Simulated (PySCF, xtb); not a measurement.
Al(F)2(OH)(HOMe) (CH₅AlF₂O₂), SMILES OC.[OH][Al]([F])[F] (of its parts, which are bonded in the computed structure), neutral, multiplicity 1.

GFN2-xTB (xtb) at its own geometry gives an orbital gap of 8.80 eV and a dipole moment of 6.05 D.

Geometry: TPSSh-D3(BJ)/def2-SVP. The structure was generated by enumeration; whether it is a known compound was not checked. One conformer was computed; it need not be the lowest.

Problem. What does PBE0/def2-TZVP (PySCF) give? (Estimate from the structure and the level; the computed values follow.)

Solution. gap 8.81 eV (levels -8.89 and -0.08 eV), dipole 4.47 D.
